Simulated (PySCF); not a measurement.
The PySCF input for the 2-propenyl radical (CH2=C–CH3, a doublet) with one C–H bond of its CH2 group stretched to 1.5 times its length:
```python
from pyscf import gto, scf, dft

mol = gto.Mole()
mol.atom = '''
    C     1.31352899    0.25622584   -0.02192716
    C     0.02590858    0.37408297   -0.01022305
    H     1.83787885   -0.70392499   -0.00249333
    H     2.29904315    1.54192672   -0.06738879
    C    -1.20640148   -0.39885089    0.02447718
    H    -1.00835162   -1.47840810    0.05083729
    H    -1.78896803   -0.13645457    0.90819127
    H    -1.80931420   -0.18331958   -0.85826214
'''
mol.basis = '6-31g**'
mol.spin = 1
mol.verbose = 5
mol.build()

mf = dft.UKS(mol)
mf.xc = 'pbe'
mf.kernel()
mo_i, mo_e, stable_i, stable_e = mf.stability(internal=True, external=False, return_status=True, nroots=6, tol=1e-6)
print('internally stable:', stable_i, ' externally stable:', stable_e)
if not stable_i:
    umf = mf.copy()
    umf.scf_summary = {}
    umf.kernel(umf.make_rdm1(mo_i, mf.mo_occ))
mf.analyze()
```

Question: What HOMO energy does PBE/6-31G** run with PySCF give?

Answer: -4.62 eV

Question: What total energy does PBE/6-31G** give?

Answer: -116.9938 Eh

Question: What dipole moment does PBE/6-31G** give?

Answer: 1.54 D

Question: What is the computed number of basis functions (PBE/6-31G**)?

Answer: 67

Question: Predict the <S^2> from PBE/6-31G**.

Answer: 0.765

These values belong to the stretched geometry, not to the relaxed radical. The SCF solution passed the internal stability test, which makes it a local minimum but doesn't prove it the lowest state.
